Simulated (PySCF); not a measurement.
Two-dimensional NMR puzzle

Compound of formula C₆H₁₁NOSi₂. Correlations simulated from computed shifts and the bond graph:

HSQC (one-bond C–H):
```csv
δH,δC
4.07,68.5
3.19,20.9
2.65,43.2
```

COSY cross peaks (H two or three bonds apart, from the bond graph; peaks can be absent where the dihedral angle is near 90°):
```csv
δH,δH
4.74,4.69
4.07,2.65
```

HMBC (two and three bonds, from the bond graph):
```csv
δH,δC
4.74,"178.0, 160.4, 20.9"
4.69,"178.0, 160.4, 43.2"
4.07,"178.0, 43.2"
3.19,"178.0, 160.4, 120.6"
2.65,"178.0, 160.4, 68.5"
```

Carbons without hydrogens: δ 178.0, 160.4, 120.6.

PySCF 2.14 calculation with coordinates at the GFN2-xTB level and shielding tensors at PBE0/pcSseg-1 (GIAO); no solvent, one conformer, non-relativistic, one averaged value for each set of equivalent atoms.

Scale: ¹H, ¹³C against TMS (reference shieldings calculated alike).

Exchangeable hydrogens are left out of these lists.

Work out the connectivity.

Results:

SMILES N#CCC1=C(CCO)[SiH2][SiH2]1.

Structure with atom numbers: `[N:1]#[C:2][CH2:3][C:4]1=[C:5]([CH2:6][CH2:7][OH:8])[SiH2:9][SiH2:10]1`. Each H is labelled by its parent atom.

δC 178.0 is C5, a fully substituted alkene carbon. δC 160.4 is C4, a fully substituted alkene carbon. δC 120.6 is C2, a nitrile carbon. δC 68.5 is C7, an sp3 CH2 bonded to O (δH 4.07). δC 43.2 is C6, an allylic sp3 CH2 (δH 2.65). δC 20.9 is C3, an allylic sp3 CH2 (δH 3.19). HMBC from δH 4.74 reaches the proton-free carbons C5, C4. HMBC from δH 4.69 reaches the proton-free carbons C5, C4. HMBC from δH 4.07 reaches the proton-free carbon C5. HMBC from δH 3.19 reaches the proton-free carbons C5, C4, C2. COSY links 4.74–4.69, 4.07–2.65.

The data come from this structure; uniqueness wasn't tested.

OH and NH positions are those of a molecule without intermolecular hydrogen bonds; in solution they move with solvent, concentration and temperature, and exchange usually removes their couplings. Shifts are as computed. Against solution values, carbons near 30 ppm lie about +3 ppm off and those near 130 ppm about +5 ppm. Of 1211 compounds with measured shifts, 218 miss one by over three times the rms of a fit or turn the order of signals round; such compounds aren't used in these exercises.

Timing: the PBE0/pcSseg-1 NMR shielding run behind this (21 atoms in its input) needed 1.7 min on one thread of Arm Neoverse N1, with a peak memory of 1.1 GiB. The host was shared with other jobs, which can slow a run.
